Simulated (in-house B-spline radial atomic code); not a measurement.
## RPA and G0W0 on LDA VWN5: the meitnerium ion Mt³⁺

Configuration [Rn] 5f14 6d5 7s1, highest spin, mean-field start LDA VWN5. Computed with a B-spline radial code for spherical atoms: all electrons, scalar-relativistic (spin-free one-electron X2C), finite nucleus, each spin shell either full or empty, empty states to l = 9 with an (l + 1/2)⁻⁴ tail; G0W0 by contour deformation at full frequency.

The configuration is carried over from the isoelectronic series.

Without the two-electron picture change, the correlation of inner shells comes somewhat too large for so heavy an element.

RPA overbinds a lone outer s electron by self-correlation, and G0W0 tends to as well.

Command:
```bash
python run_gw.py task.json out
```
Settings (radii: box in bohr, nucleus in fm):
```
Z                        109
electrons                106
configuration            [Rn] 5f14 6d5 7s1
hamiltonian              x2c
method                   lda,vwn
lmax                     9
rms_radius               6.01962
spin_polarised           True
box_radius               14.14
intervals                67
ion_configuration        [Rn] 5f14 6d5
```

Time taken, with all properties: 25 s on 1 thread of Arm Neoverse V1, on a shared host.

Energies (hartree):

```json
{"term": "mean-field total", "value": "-43658.73199"}
{"term": "Hartree-Fock functional on these orbitals", "value": "-43669.10965"}
{"term": "direct second order", "value": "-11.761"}
{"term": "second-order exchange", "value": "2.8398"}
{"term": "SOSEX correction", "value": "2.6871"}
```

**Question.** What is the RPA correlation energy, and what remains with SOSEX?

**Answer.** RPA gives -10.352 hartree (-2.66 eV per electron); RPA + SOSEX gives -7.6654, and the second-order doubles -8.921 hartree (no singles). SOSEX takes back 26 % of the RPA value.

Quasi-particle levels (eV):

| level | occupied | mean field | Σx - vxc | Σc | QP weight | G0W0 |
| --- | --- | --- | --- | --- | --- | --- |
| 7s up | yes | -36.08 | -3.75 | ? | ? | ? |
| 6d up | yes | -37.28 | -6.19 | -0.28 | 0.937 | -43.76 |
| 5f down | yes | -81.92 | -13.89 | 4.09 | 0.864 | -91.73 |
| 6p down | yes | -82.67 | -8.38 | 0.58 | 0.901 | -90.46 |
| 6d down | no | -33.70 | 8.87 | -3.60 | 0.936 | -28.439 |

G0W0 = mean field + (Σx - vxc) + Σc, with Σc (partial-wave tail included) taken at the quasi-particle energy. Only the outer levels were computed.

**Question.** Where does G0W0 put 7s up?

**Answer.** At -41.28 eV, with Σc = -1.46 eV and a quasi-particle weight of 0.956.

**Question.** What does it cost to remove one electron (to [Rn] 5f14 6d5) by differences of total energies, each species on its own start (correlation terms add to the Hartree-Fock functional)?

**Answer.** LDA VWN5 40.72 eV, Hartree-Fock functional 39.29 eV, + RPA 40.90 eV, + RPA + SOSEX 40.41 eV, + second order 41.60 eV.
